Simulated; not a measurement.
Values are calculated unless marked as measured or tabulated.
Species: Ra. Configuration: [Rn] 7s2. Level of theory: scalar-relativistic Kohn-Sham, BLYP, spin-unpolarised, spherical densities, finite nucleus; Fermi nuclear charge, rms radius 5.7211 fm (a radial shooting solver on a logarithmic mesh with Libxc functionals).

Local quantities along the radius. ELF = 1/(1 + alpha^2) is the electron localisation function; alpha = (tau - tau_W)/tau_unif compares the Pauli kinetic energy density with that of the uniform gas; r v_xc is r times the local exchange-correlation potential (hartree bohr); s = |grad rho|/(2 (3 pi^2)^(1/3) rho^(4/3)) is the reduced gradient. tau is taken from the large components.

r (bohr)	ELF	alpha	r v_xc	s
0.001276	0.999	0.02396	-0.1787	0.8266
0.001509	0.999	0.02607	-0.1950	0.7726
0.001771	0.999	0.02863	-0.2126	0.7302
0.002078	0.999	0.03191	-0.2324	0.6961
0.002439	0.999	0.03615	-0.2542	0.6697
0.002885	0.998	0.04208	-0.2794	0.6497
0.003386	0.998	0.04973	-0.3053	0.6378
0.003973	0.996	0.06026	-0.3327	0.6328
0.004662	0.994	0.07509	-0.3611	0.6345
0.005515	0.991	0.09789	-0.3914	0.6436
0.006472	0.983	0.1306	-0.4198	0.6590
0.007595	0.968	0.1809	-0.4466	0.6802
0.008913	0.937	0.2601	-0.4708	0.7052
0.01054	0.866	0.3940	-0.4924	0.7297
0.01237	0.739	0.5942	-0.5092	0.7406
0.01452	0.565	0.8778	-0.5229	0.7209
0.01704	0.411	1.197	-0.5362	0.6506
0.02016	0.337	1.403	-0.5561	0.5213
0.02365	0.363	1.326	-0.5945	0.3873
0.02776	0.472	1.057	-0.6611	0.3003
0.03257	0.615	0.7910	-0.7421	0.2818
0.03853	0.719	0.6250	-0.8190	0.3189
0.04522	0.741	0.5908	-0.8715	0.3823
0.05307	0.677	0.6915	-0.8986	0.4477
0.06227	0.522	0.9561	-0.9038	0.4754
0.07367	0.372	1.300	-0.9059	0.4069
0.08645	0.369	1.308	-0.9502	0.2734
0.1014	0.510	0.9797	-1.065	0.2047
0.119	0.665	0.7103	-1.179	0.2457
0.1408	0.705	0.6474	-1.232	0.3541
0.1653	0.581	0.8489	-1.209	0.4564
0.1939	0.356	1.344	-1.149	0.4406
0.2276	0.312	1.483	-1.154	0.2495
0.2692	0.519	0.9631	-1.330	0.1523
0.3159	0.692	0.6673	-1.466	0.2324
0.3708	0.706	0.6451	-1.481	0.3724
0.4351	0.573	0.8638	-1.391	0.5130
0.5147	0.359	1.338	-1.259	0.5470
0.604	0.341	1.392	-1.211	0.4048
0.7088	0.534	0.9334	-1.276	0.3368
0.8318	0.658	0.7217	-1.304	0.4221
0.9839	0.589	0.8345	-1.243	0.5623
1.155	0.431	1.148	-1.150	0.6439
1.355	0.366	1.316	-1.082	0.6128
1.59	0.473	1.055	-1.063	0.5700
1.881	0.638	0.7536	-1.043	0.6472
2.207	0.656	0.7249	-0.9797	0.8248
2.59	0.493	1.014	-0.8887	1.038
3.04	0.272	1.638	-0.8052	1.167
3.596	0.208	1.952	-0.7404	1.101
4.22	0.372	1.300	-0.7033	1.038
4.952	0.743	0.5877	-0.6705	1.204
5.811	0.949	0.2318	-0.6153	1.629
6.874	0.993	0.08520	-0.5354	2.424
8.067	0.999	0.03272	-0.4433	3.764
9.467	1.000	0.01225	-0.3514	6.240
11.11	1.000	0.004298	-0.2763	11.20
13.14	1.000	0.001277	-0.2097	22.94
15.42	1.000	0.0003455	-0.1587	50.96

On this mesh the ELF has minima near r = 0.020, 0.086, 0.23, 0.60, 1.4, 3.6 bohr, which separate the shells, and maxima near 0.045 (0.74), 0.14 (0.70), 0.37 (0.71), 0.83 (0.66), 2.2 (0.66).

Cost: the run behind this took 0.17 s on one thread (processor not recorded).
